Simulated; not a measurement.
All-electron atom: F IV in 1s1.5 2s2 2p2.5 (fractional occupations, a model configuration).

All-electron calculation, Dirac Kohn-Sham, LDA (Slater exchange, Perdew-Wang correlation), spin-unpolarised, spherical densities, point nucleus; open shells fill j = l - 1/2 first. Program: a radial shooting solver on a logarithmic mesh with Libxc functionals.

Energy parts (eV):
| part | energy |
|---|---|
| total | -2240.188 |
| kinetic | 2236.722 |
| electron-nucleus | -5048.528 |
| Hartree | 758.143 |
| exchange-correlation | -186.525 |

Orbitals (lengths in bohr, moments of r in powers of bohr; r(90%) holds 90 % of the orbital's charge):
orbital,occ.,eigenvalue (eV),<r^2>,r(90%),<r^4>,small-component weight
1s1/2,1.5,-773.6220,0.04073,0.311,0.004291,1.01e-03
2s1/2,2,-94.3032,0.8682,1.34,1.343,1.54e-04
2p1/2,2,-77.0185,0.7743,1.31,1.254,1.45e-04
2p3/2,0.5,-76.8986,0.7765,1.31,1.260,1.45e-04
3s1/2,0,-26.4519,6.819,3.59,70.57,3.90e-05
3p1/2,0,-22.2794,7.646,3.85,91.90,3.49e-05
3p3/2,0,-22.2602,7.659,3.85,92.19,3.49e-05

The highest occupied level is 2p3/2 at -76.899 eV. The density falls to 0.001 e/bohr^3 at r = 2.23 bohr.

Run time: the run behind this took 0.05 s (wall time) on one thread (processor not recorded).
